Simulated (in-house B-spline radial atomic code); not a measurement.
Radial electron density of the astatine ion At⁸⁺, [Xe] 4f14 5d9. Level of theory: Dirac-Hartree-Fock, average of configuration, Fermi nucleus of rms radius 5.53912 fm; calculated with a radial B-spline atomic code at the basis-set limit.

Columns: r (bohr), 4πr²n(r) (electrons per bohr), bar.

```
0.000355    3.254 #
0.000436    4.467 #
0.000536    6.108 ##
0.000659    8.308 ##
0.000809    11.21 ###
0.000994    15.04 ####
 0.00122    19.99 #####
  0.0015    26.39 #######
 0.00184    34.35 #########
 0.00227    44.41 ############
 0.00278    55.99 ###############
 0.00342    69.52 ###################
  0.0042    84.09 #######################
 0.00516    98.78 ###########################
 0.00634      112 ###############################
 0.00779    121.9 #################################
 0.00957    126.5 ###################################
  0.0118    125.3 ##################################
  0.0145    119.4 #################################
  0.0178    113.2 ###############################
  0.0218    112.3 ###############################
  0.0268    121.2 #################################
  0.0329    138.9 ######################################
  0.0405    156.4 ###########################################
  0.0497    160.6 ############################################
  0.0611    147.8 ########################################
   0.075    131.2 ####################################
  0.0922    130.7 ####################################
   0.113    146.6 ########################################
   0.139      152 ##########################################
   0.171    126.6 ###################################
    0.21    94.79 ##########################
   0.258    91.52 #########################
   0.317    104.9 #############################
   0.389    96.41 ##########################
   0.479    64.09 ##################
   0.588    38.57 ###########
   0.722     30.1 ########
   0.887    25.98 #######
    1.09    17.73 #####
    1.34    8.588 ##
    1.65    2.815 #
    2.02   0.6203 
    2.48  0.07872 
    3.05 0.004975 
    3.75 0.0001344
```

On this grid the curve has 4 maxima, near 0.00957, 0.0497, 0.139, 0.317 bohr.

The 5d3/2 radial function P(r) = rR(r), positive near the nucleus, with its small component Q(r) (sign convention: Q ≈ (P' + κP/r)/2c):

```json
{"r (bohr)": "0.00516", "P": "0.001696", "Q": "0.003711"}
{"r (bohr)": "0.00779", "P": "0.004579", "Q": "0.007432"}
{"r (bohr)": "0.0118", "P": "0.01242", "Q": "0.0143"}
{"r (bohr)": "0.0178", "P": "0.0324", "Q": "0.0255"}
{"r (bohr)": "0.0268", "P": "0.07904", "Q": "0.04086"}
{"r (bohr)": "0.0405", "P": "0.1737", "Q": "0.0557"}
{"r (bohr)": "0.0611", "P": "0.3151", "Q": "0.05736"}
{"r (bohr)": "0.0922", "P": "0.4107", "Q": "0.03236"}
{"r (bohr)": "0.139", "P": "0.2385", "Q": "-0.01124"}
{"r (bohr)": "0.21", "P": "-0.2832", "Q": "-0.03365"}
{"r (bohr)": "0.317", "P": "-0.5965", "Q": "-0.01121"}
{"r (bohr)": "0.479", "P": "-0.01437", "Q": "0.01774"}
{"r (bohr)": "0.722", "P": "0.9241", "Q": "0.01758"}
{"r (bohr)": "1.09", "P": "1.064", "Q": "0.004182"}
{"r (bohr)": "1.65", "P": "0.4882", "Q": "-0.001061"}
{"r (bohr)": "2.48", "P": "0.08443", "Q": "-0.0004728"}
{"r (bohr)": "3.75", "P": "0.003363", "Q": "-2.64e-05"}
```

Timing: a run of the calculation behind this took 1.6 s on one thread (processor not recorded).
